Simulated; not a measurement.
Computed with an electronic-structure code on PBE0-D4/def2-TZVP structures; ΔE is electronic, products minus reactants. CCSD(T)/CBS is the MP2 limit (def2-TZVPP, def2-QZVPP) plus CCSD(T) − MP2 in def2-TZVPP, frozen cores. DFT in def2-TZVPP. Each species was taken in one conformer, which may not be the lowest.

Reaction (redistribution): `B[SiH](C)BF` + `CO[SiH](N)F` → `C[SiH](N)BF` + `B[SiH](F)OC`

`B[SiH](C)BF`:

Z-matrix (Å, degrees):
```
Si
C 1 1.880
B 1 2.041 2 112.7
B 1 2.001 2 115.7 3 -116.8
H 1 1.496 2 111.1 3 117.9
H 2 1.092 1 111.3 3 -60.3
H 2 1.092 1 110.2 3 59.5
H 2 1.092 1 111.1 3 179.1
F 3 1.324 1 120.0 2 -19.2
H 3 1.203 1 123.9 2 162.0
H 4 1.197 1 122.1 2 18.1
H 4 1.196 1 120.4 2 -166.0
```

`CO[SiH](N)F`:

```xyz
11

C     1.037   -0.019    1.604
O    -0.107    0.165    0.799
Si   -0.245   -0.315   -0.749
N    -1.586    0.486   -1.383
F     1.146    0.034   -1.466
H     1.943    0.330    1.099
H     1.166   -1.073    1.871
H     0.901    0.556    2.521
H    -0.400   -1.773   -0.929
H    -2.056    0.167   -2.211
H    -1.799    1.442   -1.156
```

`C[SiH](N)BF`:

Cartesian coordinates in Å:
```
C 0.024 1.585 -0.432
Si -0.023 -0.044 0.505
N -1.517 -0.903 0.453
B 1.394 -1.310 -0.227
F 2.677 -0.988 -0.130
H 1.002 2.062 -0.321
H -0.165 1.442 -1.499
H -0.731 2.276 -0.046
H 0.259 0.275 1.937
H -2.357 -0.530 0.864
H -1.731 -1.506 -0.325
H 1.168 -2.360 -0.777
```

`B[SiH](F)OC`:

Cartesian coordinates in Å:
```
B 1.268 1.483 -1.320
Si 0.081 -0.069 -0.847
F 0.698 -1.421 -1.456
O 0.077 -0.101 0.783
C -0.840 -0.801 1.597
H 0.847 2.490 -1.806
H 2.439 1.424 -1.090
H -1.329 -0.055 -1.329
H -0.950 -0.262 2.539
H -0.468 -1.807 1.809
H -1.823 -0.881 1.121
```

| species | PBE0-D4 energy (Eh) |
| --- | --- |
| `B[SiH](C)BF` | -481.10069 |
| `CO[SiH](N)F` | -560.89400 |
| `C[SiH](N)BF` | -511.06575 |
| `B[SiH](F)OC` | -530.91058 |

(1) Work out ΔE.

Largest T1 diagnostic among the species: 0.014.

Answers

(1) ΔE = (-511.06575) + (-530.91058) − (-481.10069) − (-560.89400) = 0.01836 Eh = +11.5 kcal/mol. CCSD(T)/CBS gives +10.5 kcal/mol.

In def2-TZVPP, CCSD(T) changes the Hartree–Fock value by +1.9 kcal/mol (the triples alone add +0.4 kcal/mol) and MP2 changes it by +1.6 kcal/mol.

Wall times of runs on species here (11 to 12 atoms): PBE0-D4/def2-TZVPP single point (4 runs), 1.5 to 3.4 s each; MP2/def2-QZVPP single point (4 runs), 15 to 35 s each; PBE0-D4/def2-TZVP relaxation (4 runs), 30 to 64 s each; PBE0-D4/def2-TZVP vibrational analysis (2 runs), 87 s to 2 min each; CCSD(T)/def2-TZVPP single point (4 runs), 45 s to 3.6 min each. They ran on 4 threads of Arm Neoverse V1 (where recorded). Some hosts were shared with other jobs. The program was a development build.
